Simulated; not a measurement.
cyclopropene (C3H4), singlet, at a GFN2-xTB geometry; HF/def2-SV(P) run with an electronic-structure code.

This input is right and runs as meant.

Here is a job for the program.
Input:
```yaml
crystal:
  periodic: [false, false, false]
  atoms:
    - {symbol: C, position_ang: [-0.02398035, -0.00988421, 0.85291858]}
    - {symbol: C, position_ang: [0.01415246, -0.64253561, -0.50675464]}
    - {symbol: C, position_ang: [0.01392072, 0.65410679, -0.49173477]}
    - {symbol: H, position_ang: [0.86570208, -0.01692030, 1.47406113]}
    - {symbol: H, position_ang: [-0.94715748, -0.01665393, 1.42309451]}
    - {symbol: H, position_ang: [0.02873121, -1.56595013, -1.03014057]}
    - {symbol: H, position_ang: [0.02816727, 1.58940251, -0.99359004]}
basis:
  gaussian:
    orbitals: def2-SV_P_.json
hamiltonian:
  xc: hf
```
The basis file holds def2-SV(P) in the JSON format of the Basis Set Exchange.

It converges to -115.72815 Eh.

Edit:
```diff
   xc: hf
+magnetization: {spin_polarized: true, initial_magnetization: 1}
```

### Question
What happens when this is run?

### Answer
initial_magnetization was given the multiplicity, not the unpaired electrons. The program stops before any SCF cycle: `Error: a molecule whose nuclei and cores have a total charge of 22 cannot have a net charge of 0 together with 1 unpaired electrons`.

Edit:
```diff
   atoms:
-    - {symbol: C, position_ang: [-0.02398035, -0.00988421, 0.85291858]}
+    - {symbol: C, position: [-0.02398035, -0.00988421, 0.85291858]}
```

### Question
What does the program do after this edit?

### Answer
position was typed without its unit. The program stops before any SCF cycle: `Error: invalid value for 'crystal.atoms': an atom of a molecule in open space has symbol and position_ang alone`.

Edit:
Input:
```diff
   atoms:
-    - {symbol: C, position_ang: [-0.02398035, -0.00988421, 0.85291858]}
-    - {symbol: C, position_ang: [0.01415246, -0.64253561, -0.50675464]}
-    - {symbol: C, position_ang: [0.01392072, 0.65410679, -0.49173477]}
-    - {symbol: H, position_ang: [0.86570208, -0.01692030, 1.47406113]}
-    - {symbol: H, position_ang: [-0.94715748, -0.01665393, 1.42309451]}
-    - {symbol: H, position_ang: [0.02873121, -1.56595013, -1.03014057]}
-    - {symbol: H, position_ang: [0.02816727, 1.58940251, -0.99359004]}
+    - {symbol: C, position_ang: [-0.04531629, -0.01867845, 1.61178252]}
+    - {symbol: C, position_ang: [0.02674427, -1.21421633, -0.95762748]}
+    - {symbol: C, position_ang: [0.02630635, 1.23608269, -0.92924404]}
+    - {symbol: H, position_ang: [1.63593984, -0.03197473, 2.78557183]}
+    - {symbol: H, position_ang: [-1.78986823, -0.03147137, 2.68925887]}
+    - {symbol: H, position_ang: [0.05429412, -2.95921687, -1.94668355]}
+    - {symbol: H, position_ang: [0.05322843, 3.00353545, -1.87761306]}
 basis:
```

### Question
What happens when this is run?

### Answer
Coordinates in bohr were typed under position_ang. The run ends without an error, but with the wrong result: -114.61350 Eh against -115.72815 Eh for the correct input (699.5 kcal/mol).

Edit:
```diff
 crystal:
-  periodic: [false, false, false]
+  periodic: [true, true, true]
   atoms:
```

### Question
What does the program do after this edit?

### Answer
periodic was left true beside a Gaussian basis. The program stops before any SCF cycle: `Error: YAML parse error: error: line 2 column 3: crystal: missing field 'lattice' (a structure is typed as 'lattice' and 'atoms', a molecule's as 'atoms' in Å alone, or read from a run's directory, 'checkpoint')`.
